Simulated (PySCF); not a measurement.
**[Yb(COT)2]− at several levels of theory**

Computed with PySCF 2.14.0 (density fitting, no spin-orbit coupling) at the geometry relaxed with TPSS:

```xyz
33
[Yb(COT)2]− (singlet in the valence; each metal's 4f electrons, 13 of them, lie in its core potential, out of spins and levels)
Yb    0.0000    0.0000    0.0000
C     1.7950    0.4823    1.8916
C     0.9283    1.6103    1.8916
C    -0.4823    1.7950    1.8916
C    -1.6103    0.9283    1.8916
C    -1.7950   -0.4823    1.8916
C    -0.9283   -1.6103    1.8916
C     0.4823   -1.7950    1.8916
C     1.6103   -0.9283    1.8916
H     2.8493    0.7654    1.7788
H     1.4735    2.5560    1.7788
H    -0.7654    2.8493    1.7788
H    -2.5560    1.4735    1.7788
H    -2.8493   -0.7654    1.7788
H    -1.4735   -2.5560    1.7788
H     0.7654   -2.8493    1.7788
H     2.5560   -1.4735    1.7788
C     1.7950   -0.4823   -1.8916
C     0.9283   -1.6103   -1.8916
C    -0.4823   -1.7950   -1.8916
C    -1.6103   -0.9283   -1.8916
C    -1.7950    0.4823   -1.8916
C    -0.9283    1.6103   -1.8916
C     0.4823    1.7950   -1.8916
C     1.6103    0.9283   -1.8916
H     2.8493   -0.7654   -1.7788
H     1.4735   -2.5560   -1.7788
H    -0.7654   -2.8493   -1.7788
H    -2.5560   -1.4735   -1.7788
H    -2.8493    0.7654   -1.7788
H    -1.4735    2.5560   -1.7788
H     0.7654    2.8493   -1.7788
H     2.5560    1.4735   -1.7788
```

| level | basis | state | HOMO (eV) | gap (eV) | charge on Yb1 (e) | population of f-type functions on Yb1 (polarisation alone where 4f lies in the core) | dipole about the centre of mass (D) | largest force component (eV/Å) |
| --- | --- | --- | --- | --- | --- | --- | --- | --- |
| TPSS | Yb lcecp-1-SVP with ECP59, C def2-SVP, H def2-SVP | singlet | -0.03 | 2.61 | 0.34 | 0.04 | 0.00 | 0.00 |
| B3LYP | the same | singlet | -0.63 | 3.76 | 0.23 | 0.04 | 0.00 | 0.09 |
| PBE0 | the same | singlet | -0.84 | 4.18 | 0.60 | 0.04 | 0.00 | 0.24 |
| PBE | the same | singlet | -0.07 | 2.53 | 0.19 | 0.04 | 0.00 | 0.17 |

In the lcecp rows the 4f levels are missing from HOMO and gap, and the state counts the valence alone.

Charges are Mulliken's, which hang on the basis. The relaxation used the grid (50, 194), these runs (75, 302) or, all-electron (x2c bases, spin-free X2C Hamiltonian), (99, 590).

Q: What does BP86 with Yb lcecp-1-SVP with ECP59, C def2-SVP, H def2-SVP give here?

A: state singlet, HOMO (eV) -0.15, gap (eV) 2.52, charge on Yb1 (e) 0.14, population of f-type functions on Yb1 (polarisation alone where 4f lies in the core) 0.04, dipole about the centre of mass (D) 0.00, largest force component (eV/Å) 0.20. Time: 32 s on 8 threads of Arm Neoverse V2, with other jobs on the host, from an already converged density.

In the first row's basis the gap widens with exact exchange: 2.5 to 2.6 eV for BP86, PBE, TPSS (none); 3.8 to 4.2 eV for B3LYP, PBE0 (a fixed share).

No frequency check is given that shows the relaxed geometry to be a minimum. An lcecp potential fixes the number of 4f electrons, so in runs with it no electron can move into or out of that shell.
